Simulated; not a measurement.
Values are calculated unless marked as measured or tabulated.
Md III, configuration [Rn] 5f13. Code: a radial shooting solver on a logarithmic mesh with Libxc functionals. Model: scalar-relativistic Kohn-Sham, PBEsol, spin-unpolarised, spherical densities, finite nucleus; Fermi nuclear charge, rms radius 5.89 fm (estimated from 0.836 A^(1/3) + 0.57 fm).

Unscreened Slater integrals over Kohn-Sham orbitals (hartree).

F0(5f,5f): 0.85165
F2(5f,5f): 0.41687
F4(5f,5f): 0.27082
F6(5f,5f): 0.19845
F0(5f,6p): 0.65443
F2(5f,6p): 0.27943
G2(5f,6p): 0.17899
G4(5f,6p): 0.13161
F0(5f,6s): 0.77370
G3(5f,6s): 0.23543
F0(5f,5d): 0.99569
F2(5f,5d): 0.47413
F4(5f,5d): 0.30703
G1(5f,5d): 0.56917
G3(5f,5d): 0.35217
G5(5f,5d): 0.25162
F0(6p,6p): 0.57321
F2(6p,6p): 0.31237
F0(6p,6s): 0.63464
G1(6p,6s): 0.38144
F0(6p,5d): 0.70566
F2(6p,5d): 0.22397
G1(6p,5d): 0.061613
G3(6p,5d): 0.059127
F0(6s,6s): 0.73168
F0(6s,5d): 0.86408
G2(6s,5d): 0.14723
F0(5d,5d): 1.2314
F2(5d,5d): 0.65004
F4(5d,5d): 0.44367

Derived for the open shells (J is the average intra-shell exchange parameter used in DFT+U). 5f: F4/F2 = 0.650, F6/F2 = 0.476, J = (286 F2 + 195 F4 + 250 F6)/6435 = 0.03444 hartree.

Cost: the run behind this took 0.24 s on one thread (processor not recorded).
